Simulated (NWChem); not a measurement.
```tsv
	SMILES	formula	geometry optimised at
A	O=C1CCCCC1	C6H10O	PBE0/def2-SVP
B	C#CCCCC	C6H10	PBE0/def2-SVP
C	[SeH][Cd][Br]	CdHSeBr	PBE0/def2-SVP
D	[NH2][BeH]	BeNH3	PBE0/def2-SVP
```

Task: Rank by dipole moment, lowest first, as NWChem gives it at B3LYP/def2-TZVP; def2 core potentials past Kr. Flexible species stand in one conformer each, which need not be the lowest.

Result: B (0.77 D), C (1.36 D), D (1.69 D), A (3.29 D)
